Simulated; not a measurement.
Reactions of CH₉FSi₃, SMILES `C[SiH2][SiH](F)[SiH3]`.

Program: an electronic-structure code. Geometries: PBE0-D4/def2-TZVP. ΔE: electronic, gas phase. CCSD(T)/CBS is the MP2 limit (def2-TZVPP, def2-QZVPP) plus CCSD(T) − MP2 in def2-TZVPP, frozen cores. This one scheme is used for every species. Functionals use def2-TZVPP. Triplets are unrestricted, without spin–orbit coupling. For Se outer-core shells are correlated without core-valence functions, which leaves a few kJ/mol of doubt a bond. Scalar relativity is left out up to krypton. One conformer a species, not always the lowest.

```
                                                                               reaction  CCSD(T)/CBS(def2) (kJ/mol)
                            `C[SiH2][SiH](F)[SiH3]` + H₂ → `F[SiH]([SiH3])[SiH3]` + CH₄                         -28
                 `C[SiH2][SiH](F)[SiH3]` + `OB(O)F` → `OB(F)O[SiH3]` + `C[SiH2][SiH2]F`                           ?
                   `C[SiH2][SiH](F)[SiH3]` → `[CH2]` (triplet) + `F[SiH]([SiH3])[SiH3]`                         475
                             `C[SiH2][SiH](F)[SiH3]` + H₂ → `F[SiH2][SiH3]` + `C[SiH3]`                         -21
                  `C[SiH2][SiH](F)[SiH3]` + `C[SeH]` → `C[SiH2][Se]C` + `F[SiH2][SiH3]`                           ?
`C[SiH2][SiH](F)[SiH3]` + `FC[SiH2][SiH3]` → `FC[SiH]([SiH3])[SiH3]` + `C[SiH2][SiH2]F`                          -8
                                 `C[SiH2][SiH](F)[SiH3]` + H₂ → `C[SiH2][SiH2]F` + SiH₄                           ?
                             `C[SiH2][SiH](F)[SiH3]` + HCl → `C[SiH2][SiH](F)Cl` + SiH₄                        -111
                                   `C[SiH2][SiH](F)[SiH3]` → `F[SiH2][SiH3]` + `C[SiH]`                         232
                         `C[SiH2][SiH](F)[SiH3]` + HCl → `F[SiH]([SiH3])[SiH2]Cl` + CH₄                         -99
```

**Question.** Fill in the missing values. (An estimate is asked.)

**Answer.** The program gave: `C[SiH2][SiH](F)[SiH3]` + `OB(O)F` → `OB(F)O[SiH3]` + `C[SiH2][SiH2]F`: -88.8 kJ/mol; `C[SiH2][SiH](F)[SiH3]` + `C[SeH]` → `C[SiH2][Se]C` + `F[SiH2][SiH3]`: -68.6 kJ/mol; `C[SiH2][SiH](F)[SiH3]` + H₂ → `C[SiH2][SiH2]F` + SiH₄: -20.8 kJ/mol.

Largest T1 diagnostic: 0.013, for `F[SiH]([SiH3])[SiH3]`.

Wall times of runs on species here (2 to 14 atoms): PBE0-D4/def2-TZVPP single point (19 runs), 0.05 to 6 s each on 2 to 4 threads, plus one NVIDIA H100 GPU for 2 of the runs; PBE0-D4/def2-TZVP relaxation (19 runs), 0.15 to 67 s each on 2 to 4 threads, plus one NVIDIA H100 GPU for 2 of the runs; CCSD(T)/def2-TZVPP single point (19 runs), 0.1 s to 4.7 min each on 2 to 4 threads, plus one NVIDIA H100 GPU for 2 of the runs; PBE0-D4/def2-TZVP vibrational analysis (14 runs), 0.15 s to 4.2 min each on 2 to 4 threads. They ran on various AMD EPYC and Arm Neoverse processors (where recorded). Some hosts and some GPUs were shared, so the times are rough. The program was a development build.
